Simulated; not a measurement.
Cost and result up the ladder for WO2(SMe)2 (C₂H₆O₂S₂W) (13 atoms). Total charge 0; singlet. Geometry: r2SCAN-D4/def2-SVP.

```csv
atom,x (Å),y (Å),z (Å)
W1,-0.174,-1.190,-1.181
O2,-0.570,-2.332,-2.399
O3,1.447,-1.351,-0.623
S4,-1.577,-1.569,0.649
C5,-0.588,-0.845,2.020
H6,0.407,-1.309,2.059
H7,-1.138,-1.063,2.946
H8,-0.494,0.244,1.912
S9,-0.397,0.938,-2.119
C10,0.622,1.956,-0.975
H11,0.082,2.140,-0.036
H12,0.795,2.915,-1.481
H13,1.585,1.467,-0.773
```

The program on 2 threads of AMD EPYC 7R13 on a shared host and a share (18 GiB) of an NVIDIA H100 80GB HBM3. Times are rough, and most runs start from the orbitals of an earlier one. No level here is sound enough to serve as a yardstick. Binding counts from free atoms at the same level (W quintet, O triplet, S triplet, C triplet, H doublet; other spins of the atoms weren't run), without zero-point energy or a counterpoise term.

In the def2 sets W takes a core potential; there is no spin–orbit coupling. Correlated methods freeze 14 core orbitals; core or outer-core shells of W are correlated, in sets that lack core-valence functions. The rows differ in basis, and correlated rows in double-zeta sets carry the largest basis error.

Correlated methods converge slowly with the basis, most of all in double-zeta sets.

| level | functions | wall time |
| --- | --- | --- |
| LDA (SPW92)/def2-TZVP | 274 | 5.5 s |
| MP2/def2-TZVP | 274 | 6.5 s |
| BLYP-D4/def2-TZVP | 274 | 7 s |
| CCSD(T)/def2-SVP | 154 | 9 s |

Problem. Estimate what each level gives for the binding energy per atom (eV).

Solution. 
```
                level  binding energy per atom (eV)                         remarks
LDA (SPW92)/def2-TZVP                          4.95                               –
        MP2/def2-TZVP                          4.29  test for broken spin undecided
    BLYP-D4/def2-TZVP                          4.29                               –
     CCSD(T)/def2-SVP                          3.96  test for broken spin undecided
```
